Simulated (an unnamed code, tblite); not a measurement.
Forces on Ag(CO)(SH) (CHAgOS) at its B3LYP-D4/def2-TZVP geometry. Total charge 0; singlet.

In the def2 sets Ag takes a core potential; there is no spin–orbit coupling. The xTB rows come from tblite.

GFN1-xTB (tblite), largest force 1.85 eV/Å:

```xyz
5
positions Å, forces eV/Å
Ag   -0.122   -0.222   -0.058    0.130   -0.028    0.119
C     1.343   -0.614    1.300   -1.346    0.288   -1.232
O     2.156   -0.815    2.050    0.718   -0.156    0.658
S    -1.803    0.164   -1.602    0.631    0.435    0.455
H    -1.575    1.487   -1.690   -0.133   -0.539    0.001
```

GFN2-xTB (tblite), largest force 1.21 eV/Å:

```
Ag -0.014 -0.002 -0.012
C -0.883 0.183 -0.807
O 0.695 -0.152 0.637
S 0.294 0.307 0.189
H -0.091 -0.336 -0.006
```

PBE0-D4/def2-TZVP (unnamed code), largest force 0.31 eV/Å:

```
Ag -0.001 0.000 -0.001
C 0.054 -0.007 0.049
O -0.222 0.054 -0.204
S 0.162 -0.015 0.144
H 0.007 -0.033 0.013
```

Wall-clock times with 5 atoms in the input: PBE0-D4/def2-TZVP single point in the unnamed code, 2.3 s on 4 threads, on Arm Neoverse V2. Time covers all that its run computed. The hosts were shared with other jobs. The unnamed code was a development build.
